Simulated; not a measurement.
Reactions of CH₆O₂Sn (`OC[O][SnH3]`).

Isolated molecules relaxed with PBE0-D4/def2-TZVP; ΔE leaves out vibrations. CCSD(T)/CBS adds triple-zeta CCSD(T) − MP2 to the extrapolated MP2 energy (def2 sets, frozen cores). This one scheme is used for every species, atoms too. DFT in def2-TZVPP. No spin–orbit coupling; open shells (•) take unrestricted orbitals. Spin–orbit coupling would lower the free atoms: a little for C, O; strongly for Sn. Elements past krypton have def2 core potentials. Bonds to Sn are less sure, by a few kJ/mol each and by 10 to 20 or more in all where they break to atoms, as the def2 sets lack core-valence functions. One conformer a species, not always the lowest.

```tsv
reaction	PBE0-D4 (kJ/mol)	PBE-D4 (kJ/mol)	CCSD(T)/CBS(def2) (kJ/mol)
`OC[O][SnH3]` + `NCN` → `NCNCO` + `[OH][SnH3]`	-24	-24	-24
`OC[O][SnH3]` + `C=N` → `C=[N][SnH3]` + `OCO`	12	12	17
`OC[O][SnH3]` → `[CH3][SnH]([OH])[OH]`	-163	-165	-186
`OC[O][SnH3]` + H₂S → `[SH][SnH3]` + `OCO`	-61	-57	-51
`OC[O][SnH3]` + H–F → `[F][SnH3]` + `OCO`	-50	-51	-42
`OC[O][SnH3]` + `N=C=O` → `O=C=[N][SnH3]` + `OCO`	-42	-33	-40
`OC[O][SnH3]` → C• + 6 H• + 2 O• + Sn•	3185	3263	3240
`OC[O][SnH3]` + `C=C=C(F)BC` → `C=C=[C](F)[SnH3]` + `CBOCO`	-79	-76	-78
`OC[O][SnH3]` + `[SiH3]Cl` → `[Cl][SnH3]` + `OCO[SiH3]`	-67	-60	-64
`OC[O][SnH3]` + `COC(C)=N` → `CO[C](=N)[SnH3]` + `COCO`	105	100	111
```

Largest T1 diagnostic: 0.018, for `N=C=O`.

Wall times of runs on species here (2 to 13 atoms): PBE-D4/def2-TZVPP single point (23 runs), 0.2 to 7 s each on 2 to 4 threads; CCSD(T)/def2-TZVPP single point (23 runs), 0.25 s to 9.5 min each on 2 to 4 threads, plus one NVIDIA H100 GPU for one of the runs. They ran on various AMD EPYC, Arm Neoverse and Intel Xeon processors (where recorded). Some hosts and some GPUs were shared, and the program was a development build.
